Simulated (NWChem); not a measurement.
```tsv
	SMILES	formula	geometry optimised at
A	CN(C)[SeH]	C2H7NSe	PBE0/def2-SVP
B	C[N](C)[Be][OH]	C2H7BeNO	PBE-D3(BJ)/def2-SVP
C	C=C1C=CC=N1	C5H5N	B3LYP/6-31G* (spherical d)
D	C=C[SiH2]F	C2H5FSi	PBE-D3(BJ)/def2-SVP
```

Task: Rank by dipole moment, lowest first, as NWChem gives it at PBE/6-31G*. Flexible species stand in one conformer each, which need not be the lowest.

Result: A (0.96 D), B (1.25 D), D (1.56 D), C (1.88 D)
